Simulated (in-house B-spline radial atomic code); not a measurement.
Ionisation energies along the 63-electron series, configuration [Kr] 4d10 4f14 5s2 5p1, as differences of self-consistent energies. Dirac energy differences include first-order Breit, QED and recoil terms. NIST's values go from ground level to ground level; the uncertainty of those that are theory runs from under 0.1 % in few-electron ions to several per cent in heavy many-electron ones. Computed with a radial B-spline atomic code at the basis-set limit: Dirac-Hartree-Fock, average of the configuration, finite nuclei.

```csv
ion,configuration after,ionisation energy (eV),IE/(q+1)² (eV),Breit and QED recoil part (eV),tabulated value (eV),tabulated kind,computed minus tabulated (eV)
Ir14+,[Kr] 4d10 4f14 5s2,305.9,1.3597,-0.32315,329,tabulated theory,-23.1
Pt15+,[Kr] 4d10 4f14 5s2,?,?,?,?,tabulated theory,?
Au16+,[Kr] 4d10 4f14 5s2,369.4,1.2782,-0.39385,392,tabulated theory,-22.6
Hg17+,[Kr] 4d10 4f14 5s2,403.1,1.244,-0.43283,429,tabulated theory,-25.9
Tl18+,[Kr] 4d10 4f14 5s2,?,?,?,?,tabulated theory,?
Pb19+,[Kr] 4d10 4f14 5s2,474.2,1.1854,-0.51837,507,tabulated theory,-32.8
Bi20+,[Kr] 4d10 4f14 5s2,511.6,1.1601,-0.56509,550,tabulated theory,-38.4
Po21+,[Kr] 4d10 4f14 5s2,550.4,1.1371,-0.61454,590,tabulated theory,-39.6
At22+,[Kr] 4d10 4f14 5s2,590.4,1.116,-0.66681,630,tabulated theory,-39.6
Rn23+,[Kr] 4d10 4f14 5s2,631.6,1.0966,-0.72197,680,tabulated theory,-48.4
Fr24+,[Kr] 4d10 4f14 5s2,674.2,1.0787,-0.78014,720,tabulated theory,-45.8
Ra25+,[Kr] 4d10 4f14 5s2,718.0,1.0621,-0.8414,770,tabulated theory,-52.0
Ac26+,[Kr] 4d10 4f14 5s2,763.1,1.0468,-0.90584,820,tabulated theory,-56.9
Th27+,[Kr] 4d10 4f14 5s2,809.5,1.0325,-0.97359,870,tabulated theory,-60.5
Pa28+,[Kr] 4d10 4f14 5s2,857.2,1.0193,-1.0447,920,tabulated theory,-62.8
U29+,[Kr] 4d10 4f14 5s2,906.2,1.0069,-1.1194,970,tabulated theory,-63.8
Np30+,[Kr] 4d10 4f14 5s2,?,?,?,?,tabulated theory,?
Pu31+,[Kr] 4d10 4f14 5s2,1008.1,0.98443,-1.2797,1070,tabulated theory,-61.9
Am32+,[Kr] 4d10 4f14 5s2,1061.0,0.97426,-1.3656,1130,tabulated theory,-69.0
```

(1) Fill in the row of Pt15+.

(2) Fill in the row of Tl18+.

(3) Fill in the row of Np30+.

Where a p, d or f electron is removed, the computed value is a mean over both j, so part of the spin-orbit splitting enters the gap to the tabulated one, beside averaging over terms, missing correlation and the tabulated value's own uncertainty.

## Answers

(1) ionisation energy (eV): 337.0; IE/(q+1)² (eV): 1.3165; Breit and QED recoil part (eV): -0.35731; tabulated value (eV): 358; computed minus tabulated (eV): -21.0.

(2) ionisation energy (eV): 438.0; IE/(q+1)² (eV): 1.2132; Breit and QED recoil part (eV): -0.47431; tabulated value (eV): 467; computed minus tabulated (eV): -29.0.

(3) ionisation energy (eV): 956.5; IE/(q+1)² (eV): 0.99527; Breit and QED recoil part (eV): -1.1977; tabulated value (eV): 1020; computed minus tabulated (eV): -63.5.

Run times: 38 timed runs behind this took 0.53 to 2.5 s of wall time each (median 1.1 s), on one thread (processor not recorded).
